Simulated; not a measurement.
Reactions of C2H7AlSi2 (`C#C[SiH2][AlH][SiH3]`).

Gas-phase electronic energies from the program, PBE0-D4/def2-TZVP geometries. CCSD(T)/CBS is the MP2 limit (def2-TZVPP, def2-QZVPP) plus CCSD(T) − MP2 in def2-TZVPP, frozen cores. This one scheme is used for every species, atoms too. Functionals use def2-TZVPP. Open shells (•) are unrestricted, without spin–orbit coupling. Spin–orbit coupling would lower the free atoms: a little for Al, C, Si. Each species was taken in one conformer, which may not be the lowest. Close contacts that the SMILES don't draw, and that count in the energies: H···Al 1.82 Å in `[AlH2][SiH2][O][AlH][SiH3]`.

| reaction | HF/CBS(def2) (kJ/mol) | ωB97X-V (kJ/mol) | r2SCAN-D4 (kJ/mol) | CCSD(T)/CBS(def2) (kJ/mol) |
| --- | --- | --- | --- | --- |
| `C#C[SiH2][AlH][SiH3]` → Al• + 2 C• + 7 H• + 2 Si• | 2920 | 3953 | 3959 | 3937 |
| `C#C[SiH2][AlH][SiH3]` + `C=N` → `C=N[SiH2][AlH][SiH3]` + acetylene | -21 | 18 | 40 | 21 |
| `C#C[SiH2][AlH][SiH3]` + `CC(N)O` → `CC(O)N[SiH3]` + `C#C[SiH2][AlH2]` | -74 | -22 | 4 | -20 |
| `C#C[SiH2][AlH][SiH3]` + `C[SiH](Cl)Cl` → `C[Si]([SiH3])(Cl)Cl` + `C#C[SiH2][AlH2]` | -10 | 22 | 44 | 25 |
| `C#C[SiH2][AlH][SiH3]` + `O[SiH2][AlH2]` → `[AlH2][SiH2][O][AlH][SiH3]` + `C#C[SiH3]` | -191 | -193 | -191 | -196 |
| `C#C[SiH2][AlH][SiH3]` + NH₃ → `C#C[SiH2]N` + `[AlH2][SiH3]` | -89 | -30 | -3 | -26 |
| `C#C[SiH2][AlH][SiH3]` + H–F → `C#C[SiH2]F` + `[AlH2][SiH3]` | -186 | -114 | -89 | -108 |
| `C#C[SiH2][AlH][SiH3]` + CH₄ → `[CH3][AlH][SiH3]` + `C#C[SiH3]` | -21 | 25 | 50 | 27 |
| `C#C[SiH2][AlH][SiH3]` → `C#C[SiH2][AlH2]` + `[SiH2]` | 195 | 268 | 303 | 260 |
| `C#C[SiH2][AlH][SiH3]` + PH₃ → `[SiH3][AlH][PH2]` + `C#C[SiH3]` | -75 | -32 | -14 | -33 |

Largest T1 diagnostic: 0.018, for Al•.

Wall-clock times of runs on species here (2 to 14 atoms): PBE0-D4/def2-TZVPP single point (22 runs), 0.15 to 7 s each; wB97X-V/def2-TZVPP single point (22 runs), 0.4 to 17 s each; MP2/def2-QZVPP single point (13 runs), 4.9 to 42 s each; PBE0-D4/def2-TZVP vibrational analysis (20 runs), 0.9 s to 5 min each. They ran on 2 to 4 threads of various AMD EPYC, Arm Neoverse and Intel Xeon processors (where recorded). Some hosts were shared with other jobs. The program was a development build.
